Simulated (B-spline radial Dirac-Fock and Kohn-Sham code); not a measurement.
# Magnetic form factor of the 5d shell of Ds³⁵⁺

System: darmstadtium as Ds³⁵⁺ in the configuration [Xe] 4f14 5d7 (predicted ground configuration).

The run's input, task.json:

```json
{"items": [{
  "Z": 110,
  "q": 35,
  "cfg": [[1, 0, 2], [2, 0, 2], [2, 1, 6], [3, 0, 2], [3, 1, 6], [3, 2, 10], [4, 0, 2], [4, 1, 6], [4, 2, 10], [4, 3, 14], [5, 0, 2], [5, 1, 6], [5, 2, 7]],
  "A": 282,
  "rrms": 6.0522,
  "do": ["scatter"],
  "s": [0.0, 0.04, 0.05, 0.06, 0.07, 0.09, 0.11, 0.13, 0.16, 0.2, 0.25, 0.31, 0.38, 0.46, 0.57, 0.7, 0.86, 1.06, 1.3, 1.61, 1.98, 2.43, 2.99],
  "pz": [0, 0.1, 0.14, 0.19, 0.26, 0.35, 0.48, 0.66, 0.9, 1.2, 1.7, 2.3, 3.1, 4.3, 5.9, 8.1, 11.0, 15.0, 21.0, 28.0, 39.0],
  "hv_scatter": [2000, 5000, 8047.8, 10000, 17479.3, 20000, 100000, 200000]
}]}
```

Launch: `python xray_run.py task.json out`

Model: Dirac-Fock densities. Program: a radial finite-basis atomic code. ⟨j_K⟩ is the integral of the 5d radial density with the spherical Bessel function j_K(4πsr), s = sin θ/λ.

| s (Å⁻¹) | ⟨j0⟩ | ⟨j2⟩ | ⟨j4⟩ |
| --- | --- | --- | --- |
| 0 | 1.0000 | 0.0000 | 0.0000 |
| 0.04 | 0.9960 | 0.0016 | 0.0000 |
| 0.05 | 0.9938 | 0.0025 | 0.0000 |
| 0.06 | 0.9911 | 0.0036 | 0.0000 |
| 0.07 | 0.9878 | 0.0049 | 0.0000 |
| 0.09 | 0.9800 | 0.0080 | 0.0000 |
| 0.11 | 0.9702 | 0.0119 | 0.0000 |
| 0.13 | 0.9586 | 0.0164 | 0.0001 |
| 0.16 | 0.9378 | 0.0246 | 0.0002 |
| 0.2 | 0.9043 | 0.0376 | 0.0005 |
| 0.25 | 0.8538 | 0.0568 | 0.0012 |
| 0.31 | 0.7828 | 0.0831 | 0.0027 |
| 0.38 | 0.6892 | 0.1163 | 0.0058 |
| 0.46 | 0.5741 | 0.1541 | 0.0115 |
| 0.57 | 0.4147 | 0.1997 | 0.0236 |
| 0.7 | 0.2448 | 0.2348 | 0.0444 |
| 0.86 | 0.0886 | 0.2418 | 0.0758 |
| 1.06 | -0.0109 | 0.1999 | 0.1131 |
| 1.3 | -0.0219 | 0.1134 | 0.1354 |

Radial moments of the shell: ⟨r²⟩ = 0.3384, ⟨r⁴⟩ = 0.1588, ⟨r⁶⟩ = 0.09407 in powers of bohr.

Values without a named source are computed, but for edge energies of neutral atoms, which are taken from tables.
